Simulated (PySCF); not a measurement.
A series of related molecules.

All values: PBE0/pcSseg-1 (PySCF) at GFN2-xTB geometries, gas phase, one conformer each.

Question: Rank by HOMO energy, highest first.
A. `C/C=C/[Si@H]1CC[SiH2]N1`
B. `C/C=C/[Si@H]1CCN[SiH2]N1`
C. `[SiH3]/C=C/[Si@H]1CC[SiH2]N1`

Answer: B (-6.73 eV), A (-6.97 eV), C (-7.10 eV).

All values together:

| SMILES | change | formula | μ (D) | HOMO (eV) | LUMO (eV) | lowest IAO charge (e) | highest IAO charge (e) | lowest Hirshfeld charge (e) | highest Hirshfeld charge (e) |
| --- | --- | --- | --- | --- | --- | --- | --- | --- | --- |
| C/C=C/[Si@H]1CC[SiH2]N1 | parent | C5H13NSi2 | 1.08 | -6.97 | -0.08 | -0.941 (N) | +1.022 (Si) | -0.329 (N) | +0.385 (Si) |
| C/C=C/[Si@H]1CCN[SiH2]N1 | NH inserted into a C-Si bond | C5H14N2Si2 | 1.75 | -6.73 | 0.06 | -0.962 (N) | +1.030 (Si) | -0.335 (N) | +0.394 (Si) |
| [SiH3]/C=C/[Si@H]1CC[SiH2]N1 | C replaced by Si | C4H13NSi3 | 0.15 | -7.10 | -0.89 | -0.939 (N) | +1.015 (Si) | -0.329 (N) | +0.391 (Si) |
| CC(C)=C[Si@@H]1CC[SiH2]N1 | H on C replaced by CH3 | C6H15NSi2 | 1.32 | -6.83 | -0.26 | -0.942 (N) | +1.004 (Si) | -0.328 (N) | +0.383 (Si) |
| CC/C=C/[Si@H]1CC[SiH2]N1 | CH2 inserted into a C-C bond | C6H15NSi2 | 1.22 | -6.91 | -0.15 | -0.942 (N) | +1.022 (Si) | -0.334 (N) | +0.383 (Si) |
| C/C=C/[Si@@H]1C[C@@H](C)[SiH2]N1 | H on C replaced by CH3 | C6H15NSi2 | 1.10 | -7.02 | -0.07 | -0.937 (N) | +1.019 (Si) | -0.329 (N) | +0.388 (Si) |

Conformers: `[CH3:1]/[CH:2]=[CH:3]/[Si@H:4]1[CH2:5][CH2:6][SiH2:7][NH:8]1` with C2–C3–Si4–C5 -95°, C3–Si4–C5–C6 148°, Si4–C5–C6–Si7 -37°, C5–C6–Si7–N8 27°, C6–Si7–N8–Si4 -6°; `[CH3:1]/[CH:2]=[CH:3]/[Si@H:4]1[CH2:5][CH2:6][NH:7][SiH2:8][NH:9]1` with C2–C3–Si4–C5 -118°, C3–Si4–C5–C6 160°, Si4–C5–C6–N7 -65°, C5–C6–N7–Si8 68°, C6–N7–Si8–N9 -41°; `[SiH3:1]/[CH:2]=[CH:3]/[Si@H:4]1[CH2:5][CH2:6][SiH2:7][NH:8]1` with C2–C3–Si4–C5 -76°, C3–Si4–C5–C6 145°, Si4–C5–C6–Si7 -37°, C5–C6–Si7–N8 29°, C6–Si7–N8–Si4 -9°; `[CH3:1][C:2]([CH3:3])=[CH:4][Si@@H:5]1[CH2:6][CH2:7][SiH2:8][NH:9]1` with C2–C4–Si5–C6 62°, C4–Si5–C6–C7 -150°, Si5–C6–C7–Si8 37°, C6–C7–Si8–N9 -27°, C7–Si8–N9–Si5 6°; `[CH3:1][CH2:2]/[CH:3]=[CH:4]/[Si@H:5]1[CH2:6][CH2:7][SiH2:8][NH:9]1` with C1–C2–C3–C4 -123°, C3–C4–Si5–C6 117°, C4–Si5–C6–C7 147°, Si5–C6–C7–Si8 -37°, C6–C7–Si8–N9 27°, C7–Si8–N9–Si5 -6°; `[CH3:1]/[CH:2]=[CH:3]/[Si@@H:4]1[CH2:5][C@@H:6]([CH3:7])[SiH2:8][NH:9]1` with C2–C3–Si4–C5 90°, C3–Si4–C5–C6 -87°, Si4–C5–C6–C7 -165°, C5–C6–Si8–N9 30°, C6–Si8–N9–Si4 -10°.

Q: Give the shifts from the parent, `C/C=C/[Si@H]1CC[SiH2]N1`.

A: 
```json
{"SMILES": "C/C=C/[Si@H]1CCN[SiH2]N1", "change in μ (D)": "+0.67", "change in HOMO (eV)": "+0.24", "change in LUMO (eV)": "+0.14"}
{"SMILES": "[SiH3]/C=C/[Si@H]1CC[SiH2]N1", "change in μ (D)": "-0.93", "change in HOMO (eV)": "-0.13", "change in LUMO (eV)": "-0.81"}
{"SMILES": "CC(C)=C[Si@@H]1CC[SiH2]N1", "change in μ (D)": "+0.24", "change in HOMO (eV)": "+0.14", "change in LUMO (eV)": "-0.18"}
{"SMILES": "CC/C=C/[Si@H]1CC[SiH2]N1", "change in μ (D)": "+0.14", "change in HOMO (eV)": "+0.06", "change in LUMO (eV)": "-0.07"}
{"SMILES": "C/C=C/[Si@@H]1C[C@@H](C)[SiH2]N1", "change in μ (D)": "+0.02", "change in HOMO (eV)": "-0.05", "change in LUMO (eV)": "+0.01"}
```

Run times: 6 timed runs behind this (PBE0/pcSseg-1 NMR shielding; inputs of 21 to 24 atoms) took 48 s to 1.7 min of wall time each (median 60 s), on one thread of various Arm Neoverse processors. The hosts were shared with other jobs.
